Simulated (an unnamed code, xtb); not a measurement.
Isomers of C4H9FGeO in order of energy

8 gas-phase structures of C4H9FGeO, from a drawn sample of its isomers (lower ones may exist). Each was relaxed with GFN2-xTB; where two conformers were screened, the lower at r2SCAN-D4/def2-SVP is listed:

A. `C[C](=O)[GeH2][CH2]CF`, a singlet
B. `CO/C(F)=[C](/C)[GeH3]`, a singlet
C. `FC[C@@H]1CO[CH2][GeH2]1`, a singlet
D. `C=C(CF)C[O][GeH3]`, a singlet
E. `C=[C](COC)[GeH2][F]`, a singlet
F. `FC[C@@H]1CC[O][GeH2]1`, a singlet
G. `C[C@]([GeH3])(C=O)CF`, a singlet
H. `CO/[C]([GeH3])=C/CF`, a singlet

Problem. Make a reasoned guess at their ranking by r2SCAN-D4/def2-SVP single-point energy.

Solution. Calculated order at r2SCAN-D4/def2-SVP: F (0.0), A (12.3), E (12.4), G (16.4), C (21.3), D (26.1), B (28.0), H (37.3) kcal/mol. Less than 1 kcal/mol parts A and E, so the order within that pair means little.

Energies above the lowest of each column, in kcal/mol; the last columns are at PBE0-D3(BJ)/def2-SVP geometries and were run for some of them only (a dash: not run or not comparable):

```csv
structure,GFN2-xTB,HF/STO-3G,r2SCAN-D4/def2-SVP,PBE0-D3(BJ)/def2-SVP,CCSD(T)/def2-SVP + ΔMP2/def2-TZVPP
F,0.0,0.0,0.0,0.0,0.0
A,27.3,31.5,12.3,14.3,14.3
E,6.1,46.3,12.4,13.3,7.9
G,22.9,39.8,16.4,17.0,–
C,21.7,10.8,21.3,–,–
D,21.3,47.7,26.1,–,–
B,25.3,34.9,28.0,–,–
H,28.5,47.0,37.3,–,–
```

Every level run on F puts it lowest or level with the lowest. CCSD(T)/def2-SVP + ΔMP2/def2-TZVPP orders those it was run on as F (0.0), E (7.9), A (14.3) kcal/mol. Flexible structures stand in one conformer each, not always the lowest. Frequencies (GFN2-xTB) were run for A, E, F alone. ΔMP2 is the change of the MP2 energy from the smaller to the larger basis.

Over these structures GFN2-xTB departs from r2SCAN-D4/def2-SVP by 5.6 kcal/mol on average once a common shift is removed. The r2SCAN-D4/def2-SVP energy: about 2.2 s on a shared host (unnamed code).

Hardware for the timed runs behind this: 4 threads of Arm Neoverse V2. The machines were shared, and the unnamed code was a development build.
